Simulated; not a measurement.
Method: PBE0-D3(BJ)/def2-TZVP. In this run the bonds changed from the drawn structure [SiH3][C][SiH3]. No frequencies were computed at this level; a stability line speaks of the orbitals, not of the geometry.

Input:
```yaml
crystal:
  periodic: [false, false, false]
  atoms:
    - { symbol: Si, position_ang: [1.524485, 0.06954, -0.285138] }
    - { symbol: C, position_ang: [-0.039306, -0.831517, -0.615852] }
    - { symbol: Si, position_ang: [-1.528302, -0.143071, 0.220103] }
    - { symbol: H, position_ang: [2.554136, -0.486113, -1.187129] }
    - { symbol: H, position_ang: [2.008604, -0.152636, 1.088973] }
    - { symbol: H, position_ang: [1.464999, 1.505922, -0.504169] }
    - { symbol: H, position_ang: [-2.087483, 1.030469, -0.470897] }
    - { symbol: H, position_ang: [-2.576568, -1.191607, 0.125924] }
    - { symbol: H, position_ang: [-1.320566, 0.199013, 1.628185] }
basis:
  gaussian: { orbitals: def2-tzvp }
hamiltonian:
  xc: pbe0
  dispersion: d3bj
relax:
  max_steps: 150
```

Output:

```
[...]
relax step   9: F+E_penalty+E_count = -16878.46172912 eV  Δ(F+E_penalty+E_count) = -5.756e-2 eV  max|allowed force component| = 4.593e-1 eV/Å  Δτ_max = 0.1919 Å  (31 SCF iters, accepted)
these checks for a lower state are left out or cut short: starts, cluster_reference, orbital_swaps, neighbouring_geometries, increment
980 factors; their error is unknown
mean field -16878.45787497 eV, -620.2718862756 hartree, gradient 9.1e-6 eV, S^2 0.000000; 0 other end points of the search recorded, 0 dependent functions left out
reference -16878.45790907 eV, -620.2718875287 hartree; 20, 20 occupied and 121, 121 virtual orbitals, 980 factors
relax step  10: F+E_penalty+E_count = -16878.62243340 eV  Δ(F+E_penalty+E_count) = -1.607e-1 eV  max|allowed force component| = 9.893e-1 eV/Å  Δτ_max = 0.1934 Å  (31 SCF iters, accepted)
these checks for a lower state are left out or cut short: starts, cluster_reference, orbital_swaps, neighbouring_geometries, increment
980 factors; their error is unknown
mean field -16878.91127695 eV, -620.2885484909 hartree, gradient 2.0e-5 eV, S^2 0.000000; 0 other end points of the search recorded, 0 dependent functions left out
reference -16878.91131091 eV, -620.2885497389 hartree; 20, 20 occupied and 121, 121 virtual orbitals, 980 factors
relax step  11: F+E_penalty+E_count = -16879.07354159 eV  Δ(F+E_penalty+E_count) = -4.511e-1 eV  max|allowed force component| = 1.212e0 eV/Å  Δτ_max = 0.1949 Å  (35 SCF iters, accepted)
these checks for a lower state are left out or cut short: starts, cluster_reference, orbital_swaps, neighbouring_geometries, increment
980 factors; their error is unknown
mean field -16878.99508676 eV, -620.2916284445 hartree, gradient 7.4e-6 eV, S^2 0.000000; 0 other end points of the search recorded, 0 dependent functions left out
reference -16878.99512061 eV, -620.2916296888 hartree; 20, 20 occupied and 121, 121 virtual orbitals, 980 factors
relax step  12: F+E_penalty+E_count = -16879.15777040 eV  Δ(F+E_penalty+E_count) = -8.423e-2 eV  max|allowed force component| = 3.488e0 eV/Å  Δτ_max = 0.1950 Å  (37 SCF iters, accepted)
these checks for a lower state are left out or cut short: starts, cluster_reference, orbital_swaps, neighbouring_geometries, increment
980 factors; their error is unknown
mean field evaluation 96: about -16879.0762 eV, gradient 1.2e1 eV
mean field -16879.50133733 eV, -620.3102328100 hartree, gradient 2.5e-5 eV, S^2 0.000000; 0 other end points of the search recorded, 0 dependent functions left out
reference -16879.50137129 eV, -620.3102340581 hartree; 20, 20 occupied and 121, 121 virtual orbitals, 980 factors
relax step  13: F+E_penalty+E_count = -16879.66728373 eV  Δ(F+E_penalty+E_count) = -5.095e-1 eV  max|allowed force component| = 1.751e0 eV/Å  Δτ_max = 0.1974 Å  (35 SCF iters, accepted)
these checks for a lower state are left out or cut short: starts, cluster_reference, orbital_swaps, neighbouring_geometries, increment
980 factors; their error is unknown
mean field -16879.94454565 eV, -620.3265204154 hartree, gradient 2.7e-5 eV, S^2 0.000000; 0 other end points of the search recorded, 0 dependent functions left out
reference -16879.94457990 eV, -620.3265216738 hartree; 20, 20 occupied and 121, 121 virtual orbitals, 980 factors
relax step  14: F+E_penalty+E_count = -16880.11678747 eV  Δ(F+E_penalty+E_count) = -4.495e-1 eV  max|allowed force component| = 1.486e0 eV/Å  Δτ_max = 0.1907 Å  (34 SCF iters, accepted)
these checks for a lower state are left out or cut short: starts, cluster_reference, orbital_swaps, neighbouring_geometries, increment
980 factors; their error is unknown
mean field -16880.40963349 eV, -620.3436120782 hartree, gradient 1.6e-5 eV, S^2 0.000000; 0 other end points of the search recorded, 0 dependent functions left out
reference -16880.40966785 eV, -620.3436133408 hartree; 20, 20 occupied and 121, 121 virtual orbitals, 980 factors
relax step  15: F+E_penalty+E_count = -16880.58303878 eV  Δ(F+E_penalty+E_count) = -4.663e-1 eV  max|allowed force component| = 1.423e0 eV/Å  Δτ_max = 0.1969 Å  (29 SCF iters, accepted)
these checks for a lower state are left out or cut short: starts, cluster_reference, orbital_swaps, neighbouring_geometries, increment
980 factors; their error is unknown
mean field -16880.81684933 eV, -620.3585769843 hartree, gradient 2.3e-5 eV, S^2 0.000000; 0 other end points of the search recorded, 0 dependent functions left out
reference -16880.81688357 eV, -620.3585782424 hartree; 20, 20 occupied and 121, 121 virtual orbitals, 980 factors
relax step  16: F+E_penalty+E_count = -16880.98953564 eV  Δ(F+E_penalty+E_count) = -4.065e-1 eV  max|allowed force component| = 1.151e0 eV/Å  Δτ_max = 0.1909 Å  (28 SCF iters, accepted)
these checks for a lower state are left out or cut short: starts, cluster_reference, orbital_swaps, neighbouring_geometries, increment
980 factors; their error is unknown
mean field evaluation 128: about -16881.0055 eV, gradient 2.0e-1 eV
mean field -16881.00572183 eV, -620.3655179206 hartree, gradient 1.9e-5 eV, S^2 0.000000; 0 other end points of the search recorded, 0 dependent functions left out
reference -16881.00575606 eV, -620.3655191785 hartree; 20, 20 occupied and 121, 121 virtual orbitals, 980 factors
relax step  17: F+E_penalty+E_count = -16881.17915911 eV  Δ(F+E_penalty+E_count) = -1.896e-1 eV  max|allowed force component| = 1.014e0 eV/Å  Δτ_max = 0.1978 Å  (28 SCF iters, accepted)
these checks for a lower state are left out or cut short: starts, cluster_reference, orbital_swaps, neighbouring_geometries, increment
980 factors; their error is unknown
mean field -16881.08902044 eV, -620.3685790880 hartree, gradient 2.0e-5 eV, S^2 0.000000; 0 other end points of the search recorded, 0 dependent functions left out
reference -16881.08905457 eV, -620.3685803424 hartree; 20, 20 occupied and 121, 121 virtual orbitals, 980 factors
relax step  18: F+E_penalty+E_count = -16881.26261054 eV  Δ(F+E_penalty+E_count) = -8.345e-2 eV  max|allowed force component| = 7.134e-1 eV/Å  Δτ_max = 0.1990 Å  (28 SCF iters, accepted)
these checks for a lower state are left out or cut short: starts, cluster_reference, orbital_swaps, neighbouring_geometries, increment
980 factors; their error is unknown
mean field -16881.10378049 eV, -620.3691215100 hartree, gradient 1.1e-5 eV, S^2 0.000000; 0 other end points of the search recorded, 0 dependent functions left out
reference -16881.10381467 eV, -620.3691227662 hartree; 20, 20 occupied and 121, 121 virtual orbitals, 980 factors
relax step  19: F+E_penalty+E_count = -16881.27674032 eV  Δ(F+E_penalty+E_count) = -1.413e-2 eV  max|allowed force component| = 1.048e-1 eV/Å  Δτ_max = 0.1459 Å  (28 SCF iters, accepted)
these checks for a lower state are left out or cut short: starts, cluster_reference, orbital_swaps, neighbouring_geometries, increment
980 factors; their error is unknown
mean field -16881.11734839 eV, -620.3696201211 hartree, gradient 8.9e-6 eV, S^2 0.000000; 0 other end points of the search recorded, 0 dependent functions left out
reference -16881.11738274 eV, -620.3696213834 hartree; 20, 20 occupied and 121, 121 virtual orbitals, 980 factors
relax step  20: F+E_penalty+E_count = -16881.29078392 eV  Δ(F+E_penalty+E_count) = -1.404e-2 eV  max|allowed force component| = 2.008e-1 eV/Å  Δτ_max = 0.2000 Å  (29 SCF iters, accepted)
these checks for a lower state are left out or cut short: starts, cluster_reference, orbital_swaps, neighbouring_geometries, increment
980 factors; their error is unknown
mean field evaluation 160: about -16881.1467 eV, gradient 9.0e-6 eV
mean field -16881.14668388 eV, -620.3706981806 hartree, gradient 9.0e-6 eV, S^2 0.000000; 0 other end points of the search recorded, 0 dependent functions left out
reference -16881.14671817 eV, -620.3706994406 hartree; 20, 20 occupied and 121, 121 virtual orbitals, 980 factors
relax step  21: F+E_penalty+E_count = -16881.32059433 eV  Δ(F+E_penalty+E_count) = -2.981e-2 eV  max|allowed force component| = 1.203e-1 eV/Å  Δτ_max = 0.1929 Å  (29 SCF iters, accepted)
these checks for a lower state are left out or cut short: starts, cluster_reference, orbital_swaps, neighbouring_geometries, increment
980 factors; their error is unknown
mean field -16881.15356638 eV, -620.3709511074 hartree, gradient 9.3e-6 eV, S^2 0.000000; 0 other end points of the search recorded, 0 dependent functions left out
reference -16881.15360065 eV, -620.3709523669 hartree; 20, 20 occupied and 121, 121 virtual orbitals, 980 factors
relax step  22: F+E_penalty+E_count = -16881.32793147 eV  Δ(F+E_penalty+E_count) = -7.337e-3 eV  max|allowed force component| = 4.100e-1 eV/Å  Δτ_max = 0.1950 Å  (29 SCF iters, accepted)
these checks for a lower state are left out or cut short: starts, cluster_reference, orbital_swaps, neighbouring_geometries, increment
980 factors; their error is unknown
mean field -16881.17146581 eV, -620.3716088997 hartree, gradient 1.1e-5 eV, S^2 0.000000; 0 other end points of the search recorded, 0 dependent functions left out
reference -16881.17150006 eV, -620.3716101582 hartree; 20, 20 occupied and 121, 121 virtual orbitals, 980 factors
relax step  23: F+E_penalty+E_count = -16881.34588727 eV  Δ(F+E_penalty+E_count) = -1.796e-2 eV  max|allowed force component| = 2.909e-1 eV/Å  Δτ_max = 0.0290 Å  (30 SCF iters, accepted)
these checks for a lower state are left out or cut short: starts, cluster_reference, orbital_swaps, neighbouring_geometries, increment
980 factors; their error is unknown
mean field -16881.18683459 eV, -620.3721736919 hartree, gradient 2.4e-5 eV, S^2 0.000000; 0 other end points of the search recorded, 0 dependent functions left out
reference -16881.18686896 eV, -620.3721749550 hartree; 20, 20 occupied and 121, 121 virtual orbitals, 980 factors
relax step  24: F+E_penalty+E_count = -16881.36162170 eV  Δ(F+E_penalty+E_count) = -1.573e-2 eV  max|allowed force component| = 3.707e-2 eV/Å  Δτ_max = 0.1320 Å  (26 SCF iters, accepted)
these checks for a lower state are left out or cut short: starts, cluster_reference, orbital_swaps, neighbouring_geometries, increment
980 factors; their error is unknown
mean field -16881.17933398 eV, -620.3718980496 hartree, gradient 2.6e-5 eV, S^2 0.000000; 0 other end points of the search recorded, 0 dependent functions left out
reference -16881.17936832 eV, -620.3718993114 hartree; 20, 20 occupied and 121, 121 virtual orbitals, 980 factors
relax step  25: F+E_penalty+E_count = -16881.35456500 eV  Δ(F+E_penalty+E_count) = +7.057e-3 eV  max|allowed force component| = 3.236e-1 eV/Å  Δτ_max = 0.1511 Å  (28 SCF iters, rejected (line search))
these checks for a lower state are left out or cut short: starts, cluster_reference, orbital_swaps, neighbouring_geometries, increment
980 factors; their error is unknown
mean field evaluation 192: about -16881.1885 eV, gradient 5.3e-5 eV
mean field -16881.18845511 eV, -620.3722332449 hartree, gradient 1.2e-5 eV, S^2 0.000000; 0 other end points of the search recorded, 0 dependent functions left out
reference -16881.18848950 eV, -620.3722345085 hartree; 20, 20 occupied and 121, 121 virtual orbitals, 980 factors
relax step  26: F+E_penalty+E_count = -16881.36351253 eV  Δ(F+E_penalty+E_count) = -1.891e-3 eV  max|allowed force component| = 3.202e-2 eV/Å  Δτ_max = 0.0728 Å  (28 SCF iters, accepted)
these checks for a lower state are left out or cut short: starts, cluster_reference, orbital_swaps, neighbouring_geometries, increment
980 factors; their error is unknown
mean field -16881.18830272 eV, -620.3722276445 hartree, gradient 1.1e-5 eV, S^2 0.000000; 0 other end points of the search recorded, 0 dependent functions left out
reference -16881.18833710 eV, -620.3722289078 hartree; 20, 20 occupied and 121, 121 virtual orbitals, 980 factors
relax step  27: F+E_penalty+E_count = -16881.36346701 eV  Δ(F+E_penalty+E_count) = +4.551e-5 eV  max|allowed force component| = 4.633e-2 eV/Å  Δτ_max = 0.0337 Å  (29 SCF iters, rejected (line search))
these checks for a lower state are left out or cut short: starts, cluster_reference, orbital_swaps, neighbouring_geometries, increment
980 factors; their error is unknown
mean field -16881.18883778 eV, -620.3722473076 hartree, gradient 1.1e-5 eV, S^2 0.000000; 0 other end points of the search recorded, 0 dependent functions left out
reference -16881.18887217 eV, -620.3722485713 hartree; 20, 20 occupied and 121, 121 virtual orbitals, 980 factors
relax step  28: F+E_penalty+E_count = -16881.36392039 eV  Δ(F+E_penalty+E_count) = -4.079e-4 eV  max|allowed force component| = 9.240e-3 eV/Å  Δτ_max = 0.0139 Å  (30 SCF iters, accepted)
980 factors; their error is unknown
mean field evaluation 224: about -16881.1888 eV, gradient 2.5e-3 eV
mean field -16881.18883778 eV, -620.3722473076 hartree, gradient 1.8e-5 eV, S^2 0.000000; 1 other end points of the search recorded, 0 dependent functions left out
reference -16881.18887217 eV, -620.3722485713 hartree; 20, 20 occupied and 121, 121 virtual orbitals, 980 factors
Total energy: -16881.36395478 eV, -620.3786827387 hartree
Atom 0 at     1.374248     0.160104    -0.250812 Å, force     0.005511     0.001156     0.000577 eV/Å
Atom 1 at    -0.326020    -0.515248    -0.433734 Å, force    -0.000830    -0.002653    -0.001110 eV/Å
Atom 2 at    -1.638677     0.014289     0.510075 Å, force     0.009240     0.002782    -0.000819 eV/Å
Atom 3 at     1.869080     0.772266    -1.516187 Å, force    -0.003893     0.000719     0.000886 eV/Å
Atom 4 at     2.354100    -0.894753     0.133987 Å, force    -0.002539    -0.000809    -0.000663 eV/Å
Atom 5 at     1.373586     1.206909     0.808039 Å, force    -0.000677     0.000441     0.001318 eV/Å
Atom 6 at    -0.504057    -1.289142    -1.176658 Å, force    -0.001436     0.000239     0.001745 eV/Å
Atom 7 at    -3.015263    -0.515304     0.382348 Å, force    -0.003533    -0.000653     0.000127 eV/Å
Atom 8 at    -1.487000     1.060878     1.542942 Å, force    -0.001844    -0.001223    -0.002060 eV/Å
Dipole moment:    -0.360509    -0.021464     0.087164 e Å
```

Cost: very roughly 80 core-seconds.
